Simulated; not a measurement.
Mulliken charges of `[SiH3]C#CCBr` from B3LYP/def2-TZVPP (PBE0-D4/def2-TZVP geometry).

| atom | x (Å) | y (Å) | z (Å) | charge (e) |
| --- | --- | --- | --- | --- |
| Si1 | -1.430 | -1.772 | 0.058 | 0.337 |
| C2 | -0.242 | -0.392 | 0.055 | -0.037 |
| C3 | 0.544 | 0.526 | 0.049 | -0.142 |
| C4 | 1.486 | 1.609 | 0.052 | -0.203 |
| Br5 | 0.918 | 3.072 | -1.117 | -0.100 |
| H6 | -2.749 | -1.288 | 0.535 | -0.054 |
| H7 | -1.565 | -2.311 | -1.318 | -0.054 |
| H8 | -0.935 | -2.838 | 0.963 | -0.057 |
| H9 | 1.595 | 2.047 | 1.043 | 0.156 |
| H10 | 2.462 | 1.296 | -0.317 | 0.156 |

Q: By hand: the dipole of these point charges (1 e Å = 4.8032 D).

A: Σ q r = (-0.025, -0.414, 0.212) e Å, of length 0.466 e Å = 2.24 D.

Q: How does the dipole of the full density compare? (An estimate is asked.)

A: the program gave: (0.180, -0.156, 0.200) e Å, 1.49 D; the point charges give 1.50 times that, at 45° from its direction.

Point charges leave out the atoms' own dipoles, such as those of lone pairs, and Mulliken's split depends on the basis, so the two needn't agree.

B3LYP here is the variant with VWN-RPA as its local correlation; programs differ in this.

Wall-clock times of runs on this molecule (10 atoms): PBE0-D4/def2-TZVPP single point, 4.1 s; PBE0-D4/def2-TZVP relaxation, 34 s. They ran on 4 threads of Arm Neoverse V1. The hosts were shared, so the times are rough. The program was a development build.
